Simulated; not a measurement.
Effect of the nuclear size on neutral tennessine, [Rn] 5f14 6d10 7s2 7p5. Calculated with a radial shooting solver on a logarithmic mesh with Libxc functionals: Dirac Kohn-Sham, PBE, spin-unpolarised, spherical densities, finite nucleus; open shells fill j = l - 1/2 first; Fermi nuclear charge, rms radius 6.13 fm. The rms radius is varied about that value; shifts are against it.

rms radius (fm)  total energy shift (eV)  density at nucleus (e/bohr^3)  1s1/2 shift (meV)  2s1/2 shift (meV)  6s1/2 shift (meV)  6p1/2 shift (meV)  7s1/2 shift (meV)  7p1/2 shift (meV)  7p3/2 shift (meV)
5.1054                             -1430                      6.723e+07            -494000            -112000               -637               -115               -104              -11.5               4.73
5.5834                              -762                      6.121e+07            -263000             -59700               -339              -61.4              -55.4              -6.13               2.52
6.1289                                 0                      5.551e+07              0.000              0.000              0.000              0.000              0.000              0.000              0.000
6.6376                               708                      5.106e+07             244000              55400                314               57.4               51.3               5.72              -2.35
7.5385                              1960                      4.466e+07             675000             153000                865                159                141               15.9              -6.53

Slopes of the eigenvalues against <r^2> in GHz/fm^2, as finite differences over the two radii next to the reference (eigenvalue slopes, not the field-shift constants of lines): 1s1/2 9520000, 2s1/2 2160000, 6s1/2 12200, 6p1/2 2230, 7s1/2 2000, 7p1/2 222, 7p3/2 -91.6.

Cost: 5 timed runs behind this needed 0.25 s of wall time each, on one thread (processor not recorded).
